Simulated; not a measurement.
`O[SiH2]OC=S` → `OC=S` + `O[SiH]`  (silylene formation by 1,1-elimination)

Calculated with an electronic-structure code (gas phase, PBE0-D4/def2-TZVP geometries, no zero-point term in ΔE). CBS: MP2 limit from def2 TZ/QZ plus the TZ coupled-cluster correction, frozen cores. This one scheme is used for every species. DFT in def2-TZVPP. Each species was taken in one conformer, which may not be the lowest.

`O[SiH2]OC=S`:

Z-matrix (Å, degrees):
```
Si
O 1 1.674
O 1 1.629 2 111.4
H 1 1.477 2 108.7 3 116.3
H 1 1.476 2 103.5 3 -121.5
C 2 1.329 1 125.8 3 -83.5
H 3 0.958 1 119.4 2 -67.9
S 6 1.607 2 124.5 1 173.3
H 6 1.096 2 113.9 1 -7.2
```

`OC=S`:

Z-matrix (Å, degrees):
```
C
O 1 1.332
S 1 1.605 2 123.8
H 1 1.094 2 113.9 3 180.0
H 2 0.965 1 110.0 3 -180.0
```

`O[SiH]`:

Cartesian coordinates in Å:
```
O -0.575 -0.301 -0.428
Si 0.391 0.464 0.681
H -1.516 -0.212 -0.256
H 1.700 0.048 0.003
```

```csv
level,ΔE (eV)
RPA@PBE/def2-TZVPP,2.74
MP2/def2-QZVPP,3.16
```

Question: What does CCSD(T)/CBS give? (Estimate.)

Answer: the program gave: +2.99 eV. The listed levels differ from it by -0.25, 0.17 eV.

Question: What do rigid-rotor, harmonic-oscillator terms from PBE0-D4/def2-TZVP frequencies (298.15 K, 1 bar) make of the CCSD(T)/CBS value? (Estimate.)

Answer: The calculation gave: ΔZPE = -0.02 eV, ΔH = +2.98 eV, ΔS = 153 J/(mol·K), ΔG = +2.51 eV.

Largest T1 diagnostic among the species: 0.018.

From BLYP to BHLYP (50 % exact exchange), in def2-TZVPP and without D4, ΔE moves by +0.47 eV. Leaving LDA and LC-ωPBE aside and taking each functional with its dispersion term where it has one, the values, not all of them listed here, spread over 0.44 eV, from BLYP-D4 to r2SCAN0-D4. LDA lies +0.35 eV from PBE without D4. The D4 term adds +0.13 eV with B3LYP and +0.08 eV with PBE0; it sums over pairs of atoms, weighted by their polarisabilities, and B3LYP, whose exchange is more repulsive, gets the larger term.

B3LYP here is the variant with VWN-RPA as its local correlation; programs differ in this.

CCSD(T)/CBS has its own doubt, a few kJ/mol and more with outer-core shells, so smaller differences from it don't rank the levels.

Wall-clock times of runs on species here (4 to 9 atoms): BLYP-D4/def2-TZVPP single point (3 runs), 0.3 to 1.5 s each on 2 to 4 threads; LC-wPBE/def2-TZVPP single point (3 runs), 0.4 to 2 s each on 2 to 4 threads; r2SCAN0-D4/def2-TZVPP single point (3 runs), 0.7 to 4.1 s each on 2 to 4 threads; PBE0-D4/def2-TZVP relaxation (3 runs), 2.1 to 24 s each on 2 to 4 threads; MP2/def2-QZVPP single point, 17 s on 4 threads; CCSD(T)/def2-QZVPP single point (2 runs), 8.5 to 38 s each on 2 to 4 threads. They ran on Arm Neoverse V2 or Intel Xeon Platinum 8259CL (where recorded). Some hosts were shared with other jobs. The program was a development build.
